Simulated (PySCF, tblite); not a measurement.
Isomers of C6H10F3P. Calculated harmonic vibrations of the isolated species, GFN2-xTB (tblite), most abundant isotopes, no scaling. The method is semi-empirical: single wavenumbers can be off by several per cent or more. Modes of hydrogen on phosphorus can be 10 to 20 % off. One conformer each.

Electronic energies: PBE0/pcSseg-1 single points on the GFN2-xTB geometries (PySCF, gas phase).

| SMILES | electronic energy, lowest = 0 (kJ/mol) |
| --- | --- |
| CCP(CC)C(F)=C(F)F | 123.5 |
| CCP1CC(C(F)(F)F)C1 | 0.0 |
| C=C(C)P(C)CC(F)(F)F | 23.0 |
| FC(F)(F)CCPC1CC1 | 62.3 |
| CP(CC(F)(F)F)C1CC1 | 30.2 |
| CC(C)(C)/C=P\C(F)(F)F | 88.7 |

Problem. How do GFN2-xTB zero-point energies change the relative energies?

Solution. 
```
               SMILES  ZPE (kJ/mol)  of it from modes above 1550 cm⁻¹  electronic (kJ/mol)  with ZPE, lowest = 0 (kJ/mol)  lowest mode (cm⁻¹)  rings
   CCP1CC(C(F)(F)F)C1         397.0                             179.2                  0.0                            0.0                  45      1
  C=C(C)P(C)CC(F)(F)F         386.9                             190.9                 23.0                           12.9                  13      0
   CP(CC(F)(F)F)C1CC1         390.7                             181.3                 30.2                           23.9                  23      1
     FC(F)(F)CCPC1CC1         391.8                             176.4                 62.3                           57.1                  31      1
CC(C)(C)/C=P\C(F)(F)F         395.7                             181.7                 88.7                           87.5                  57      0
    CCP(CC)C(F)=C(F)F         390.7                             189.7                123.5                          117.3                  22      0
```

The zero-point energies span 10.1 kJ/mol, from `C=C(C)P(C)CC(F)(F)F` to `CCP1CC(C(F)(F)F)C1`. The order is unchanged.

Problem. And how do the electronic energies of GFN2-xTB itself compare?

Solution. `CCP1CC(C(F)(F)F)C1` 0.0; `C=C(C)P(C)CC(F)(F)F` 58.2; `CP(CC(F)(F)F)C1CC1` 37.4; `FC(F)(F)CCPC1CC1` 50.2; `CC(C)(C)/C=P\C(F)(F)F` 83.0; `CCP(CC)C(F)=C(F)F` 102.6 kJ/mol, lowest = 0. Against the energies above, taken from the same isomer `CCP1CC(C(F)(F)F)C1`, the largest difference is 35.2 kJ/mol.

Problem. What do entropy and thermal enthalpy add at 298.15 K and 1 bar (rigid rotor, harmonic oscillator, one conformer each)?

Solution. 
```csv
SMILES,point group,symmetry number,S (J/(mol K)),H − H(0) (kJ/mol),ZPE + H − H(0) − TS (kJ/mol)
CCP1CC(C(F)(F)F)C1,C1,1,437.9,31.49,297.9
FC(F)(F)CCPC1CC1,C1,1,444.8,31.52,290.7
CC(C)(C)/C=P\C(F)(F)F,C1,1,446.9,34.01,296.5
```

Not tabulated: `C=C(C)P(C)CC(F)(F)F` (lowest mode only 13 cm⁻¹); `CP(CC(F)(F)F)C1CC1` (lowest mode only 23 cm⁻¹); `CCP(CC)C(F)=C(F)F` (lowest mode only 22 cm⁻¹).

Wall times with 20 atoms in the input, where recorded: PBE0/pcSseg-1 NMR shielding in PySCF (6 runs), 42 s to 2.6 min each. They ran on one thread of Intel Xeon Platinum 8259CL or Intel Xeon Platinum 8488C (where recorded). The times give a sense of scale. Some hosts were shared, so the times are rough.
